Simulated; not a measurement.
Reactions of CH$_{6}$ClFGeSi, SMILES `[CH3][Ge]([F])([SiH3])[Cl]`.

Isolated molecules relaxed with PBE0-D4/def2-TZVP; ΔE leaves out vibrations. CCSD(T)/CBS is the MP2 limit (def2-TZVPP, def2-QZVPP) plus CCSD(T) − MP2 in def2-TZVPP, frozen cores. This one scheme is used for every species. For Br, Ge outer-core shells are correlated without core-valence functions, which leaves a few kJ/mol of doubt a bond. Scalar relativity is left out up to krypton. One conformer a species, not always the lowest.

**Question.** Order these by ΔE at CCSD(T)/CBS, lowest first. (Estimate.)
A. `[CH3][Ge]([F])([SiH3])[Cl]` + `[F][Ge][Cl]` → `[CH3][Ge]([F])([F])[SiH3]` + `[Cl][Ge][Cl]`
B. `[CH3][Ge]([F])([SiH3])[Cl]` + `CON` → `[CH3][Ge]([NH2])([F])[Cl]` + `CO[SiH3]`
C. `[CH3][Ge]([F])([SiH3])[Cl]` + `[SiH3][AlH][SH]` → `[SiH3][AlH][S][SiH3]` + `[CH3][GeH]([F])[Cl]`
D. `[CH3][Ge]([F])([SiH3])[Cl]` + `[SH][Al]([Br])[Br]` → `[F][Ge]([SiH3])([SH])[Cl]` + `[CH3][Al]([Br])[Br]`
E. `[CH3][Ge]([F])([SiH3])[Cl]` + `OCF` → `FCO[SiH3]` + `[CH3][GeH]([F])[Cl]`
F. `[CH3][Ge]([F])([SiH3])[Cl]` + HCl → `[CH3][Ge]([SiH3])([Cl])[Cl]` + H–F
G. `[CH3][Ge]([F])([SiH3])[Cl]` + `[OH][GeH2][O][SiH3]` → `[SiH3][O][GeH2][O][SiH3]` + `[CH3][GeH]([F])[Cl]`
H. `[CH3][Ge]([F])([SiH3])[Cl]` + `[F][GeH]1[BH][CH2]1` → `[F][Ge]1([SiH3])[BH][CH2]1` + `[CH3][GeH]([F])[Cl]`

**Answer.** B (-3.25 eV), G (-0.86 eV), E (-0.65 eV), C (-0.46 eV), F (-0.18 eV), H (-0.08 eV), A (+0.05 eV), D (+0.57 eV).

Largest T1 diagnostic: 0.014, for `[F][Ge][Cl]`.

Wall-clock times of runs on species here (2 to 13 atoms): PBE0-D4/def2-TZVPP single point (22 runs), 0.15 to 6.5 s each on 2 to 8 threads, plus one NVIDIA H100 GPU for 2 of the runs; PBE0-D4/def2-TZVP vibrational analysis (19 runs), 1.2 s to 5 min each on 2 to 8 threads, plus one NVIDIA H100 GPU for 2 of the runs. They ran on various AMD EPYC, Arm Neoverse and Intel Xeon processors (where recorded). Some hosts and some GPUs were shared, so the times are rough. The program was a development build.
